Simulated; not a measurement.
Ideal-gas functions of H$_{4}$O$_{3}$Sn, SMILES `[OH][SnH]([OH])[OH]` at 400 K and 1 bar, from a frequency run at PBE0-D4/def2-TZVP.

Molar mass 170.74 g/mol, point group C3 (symmetry number 3), electronic degeneracy 1, moments of inertia 111.102, 111.306, 170.113 u Å². Harmonic wavenumbers (cm⁻¹, unscaled): 105, 109, 188, 205, 206, 280, 541, 541, 637, 640, 641, 839, 855, 856, 2008, 3883, 3883, 3884.

Use S(trans) = R[1.5 ln M + 2.5 ln T − 1.1517]; rotational temperatures θ = 24.2544 K / I; S(rot) = R[ln(√π/σ · √(T³/θAθBθC)) + 1.5]; for each mode x = 1.438777 ν̃/T, S = R[x/(eˣ − 1) − ln(1 − e⁻ˣ)] and H = RT x/(eˣ − 1); 1 cm⁻¹ = 0.0119627 kJ/mol; R = 8.31446 J/(mol·K).

By hand: the entropy, in J/(mol·K).

Translation 179.1. Rotation: θ = 0.2183, 0.2179, 0.1426 K, giving 103.6. Vibration, mode by mode: 16.46, 16.15, 11.72, 11.03, 10.99, 8.60, 3.98, 3.98, 3.03, 3.00, 3.00, 1.71, 1.63, 1.63, 0.05, 0.00, 0.00, 0.00, in all 97.0. Electronic 0.0. Sum 379.7 J/(mol·K).

By hand: H − E and G − E in kJ/mol, counted from the electronic energy.

Zero-point energy ½ × 20301 × 0.0119627 = 121.4; thermal vibration 20.4; translation, rotation and pV give 4 RT = 13.3. H − E = 155.1 kJ/mol, and G − E = 155.1 − 400 × 379.7/1000 = 3.2 kJ/mol.

Vibration gives 26 % of the entropy, 32.6 J/(mol·K) of it from the modes under 150 cm⁻¹: soft modes count most, and the harmonic formula is weakest for them. The sum counts one conformer and one mirror image; others add a mixing term.

Wall-clock times of runs on this molecule (8 atoms): PBE0-D4/def2-TZVP relaxation, 15 s; PBE0-D4/def2-TZVP vibrational analysis, 69 s. They ran on 4 threads of Arm Neoverse V2. The hosts were shared, and the program was a development build.
